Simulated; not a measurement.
Trial structure: [Al(Et)2]+, multiplicity 3.

```xyz
15

Al    -0.1019     0.0266     0.1946
C      1.4963    -0.8044     1.0338
C      1.5922    -2.3103     0.6920
H      1.5154    -0.6729     2.0669
H      2.4341    -0.3042     0.6129
H      1.6914    -2.5335    -0.3263
H      0.7185    -2.8235     1.1339
H      2.5230    -2.7245     1.1427
C     -1.6822     0.8466    -0.5571
C     -1.4696     2.2991    -1.0942
H     -2.4793     0.8365     0.2090
H     -2.0740     0.1860    -1.4252
H     -0.6885     2.3353    -1.8564
H     -1.0949     2.9475    -0.2960
H     -2.3805     2.6959    -1.5303
```
Charge +1, spin multiplicity 3.

Calculation: PBE0/def2-TZVP, unrestricted as run.

After 46 energy evaluations the energy has fallen by 58.5 kcal/mol and the intended bonds are there, in a shape that is bent, 98°. The end point (C2): minimum.

Final distances Al1–C2 2.134 Å, Al1–C9 2.134 Å; angles at Al1 98°.

At this level the state lies 47.1 kcal/mol above the end found at multiplicity 1. At the end point <S²> = 2.01. Bonds are judged by distance (1.2 times the sum of covalent radii, 1.32 for bridging hydrogen, 1.5 where pieces are held stiffly; atoms across a flat four-ring of two O, N, S or halogen bridges, and doubly bridged s-block atoms, are not joined).
